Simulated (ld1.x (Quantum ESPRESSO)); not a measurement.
**lanthanum: RRKJ pseudisation with PBE, scalar-relativistic reference atom.**

ld1.x (Quantum ESPRESSO) 7.5 was run on this input:

```
&input
   title='La', zed=57., rel=1, dft='PBE', iswitch=3,
   config='[Xe] 4f0 5d1 6s2 6p0',
   nld=4, rlderiv=4.30, eminld=-2.0, emaxld=5.0, deld=0.02
 /
 &inputp
   pseudotype=2, tm=.false., lloc=2,
   nlcc=.true., rcore=0.80,
   file_pseudopw='La.UPF', file_wfcaegen='ae.wfc', file_wfcncgen='nc.wfc', file_beta='beta', file_chi='chi'
 /
4
6S  1  0   2.00   0.00  3.55  3.55  0.0
6P  2  1   0.00   0.00  3.95  3.95  0.0
4F  4  3   0.00   0.00  1.05  1.05  0.0
5D  3  2   1.00   0.00  2.40  2.40  0.0
 &test
   configts(1)='4f0 5d1 6s2 6p0'
 /
```

Command:

```bash
ld1.x < La.in > La.out
```

Resulting log (shortened: banner, matrices, multipoles, cross overlaps and the repeated all-electron block are left out):

```
[... start of the log left out ...]
     s(3P/3P) =  1.000000  <r> =   0.2832  <r2> =    0.0930  r(max) =   0.2546
     s(4S/4S) =  1.000000  <r> =   0.6542  <r2> =    0.4827  r(max) =   0.6108
     s(4P/4P) =  1.000000  <r> =   0.6931  <r2> =    0.5459  r(max) =   0.6341
     s(3D/3D) =  1.000000  <r> =   0.2600  <r2> =    0.0797  r(max) =   0.2111
     s(5S/5S) =  1.000000  <r> =   1.5570  <r2> =    2.7222  r(max) =   1.4112
     s(5P/5P) =  1.000000  <r> =   1.8039  <r2> =    3.6867  r(max) =   1.5792
     s(4D/4D) =  1.000000  <r> =   0.7675  <r2> =    0.6831  r(max) =   0.6750
     s(4F/4F) =  1.000000  <r> =   1.1808  <r2> =    1.8762  r(max) =   0.7460
     s(5D/5D) =  1.000000  <r> =   3.0007  <r2> =   10.8668  r(max) =   2.2132
     s(6S/6S) =  1.000000  <r> =   4.4227  <r2> =   22.1303  r(max) =   3.8361
     s(6P/6P) =  1.000000  <r> =   5.9851  <r2> =   41.0268  r(max) =   4.9256

     ------------------------ End of All-electron run ------------------------

     --------------------- Generating NC pseudopotential ---------------------

      Generating local pot.: lloc=2, matching radius rcloc =   2.4000

      Computing core charge for nlcc:

       r > 0.80 : true rho core
       r < 0.80 : rho core = a sin(br)/r    a=  50.75  b=   3.08

      Integrated core pseudo-charge :  27.52
     Message from routine compute phi:
     negative determinant

      ld=   0.113518 f2ae  0.225916 faenor  0.286284
           0        1254        1253   100.17801287286858

 %%%%%%%%%%%%%%%%%%%%%%%%%%%%%%%%%%%%%%%%%%%%%%%%%%%%%%%%%%%%%%%%%%%%%%%%%%%%%%
     Error in routine compute_chi (1):
     n is too large
 %%%%%%%%%%%%%%%%%%%%%%%%%%%%%%%%%%%%%%%%%%%%%%%%%%%%%%%%%%%%%%%%%%%%%%%%%%%%%%

     stopping ...
```

The run stopped because the Bessel-function wave could not be built (negative determinant in compute_phi), and the routine for χ then failed on it.

The run took about 0.17 s on one core of a shared server CPU.
